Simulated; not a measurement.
`[SiH3]O[SiH][SiH3]` radical. Charge 0, multiplicity 2.

Z-matrix (Å, degrees):
```
Si
O 1 1.639
H 1 1.485 2 110.0
H 1 1.482 2 108.2 3 120.0
H 1 1.487 2 109.9 3 -120.2
Si 2 1.643 1 144.1 3 78.4
Si 6 2.341 2 113.0 1 39.8
H 6 1.492 2 107.0 1 165.1
H 7 1.488 6 107.4 2 178.5
H 7 1.491 6 113.8 2 57.7
H 7 1.487 6 109.3 2 -63.5
```

**Question.** What are the harmonic wavenumbers in cm⁻¹ at PBE0-D4/def2-TZVP (finite differences of forces, unscaled)? (Estimate.)

**Answer.** Computed: 33, 39, 79, 114, 171, 385, 400, 512, 600, 617, 724, 727, 789, 868, 926, 938, 952, 955, 978, 1104, 2177, 2196, 2218, 2219, 2226, 2232, 2248.

**Question.** Is this a minimum?

**Answer.** Yes, all 27 modes are real.

**Question.** Give the ideal-gas thermochemistry at 298.15 K and 1 bar (rigid rotor, harmonic oscillator; point group C1, symmetry number 1).

**Answer.** Zero-point energy 164.1 kJ/mol; H(298) − E = 188.6 kJ/mol; entropy 395.3 J/(mol·K), of which translation 167.2, rotation 115.6, vibration 106.8, electronic 5.8; G(298) − E = 70.8 kJ/mol. Modes under 100 cm⁻¹ are hindered rotations or soft bends, so the harmonic entropy is rough.

Wall-clock times of runs on this molecule (11 atoms): PBE0-D4/def2-TZVP relaxation, 84 s; PBE0-D4/def2-TZVP vibrational analysis, 2.4 min. They ran on 4 threads of AMD EPYC 7B13. The hosts were shared with other jobs. The program was a development build.
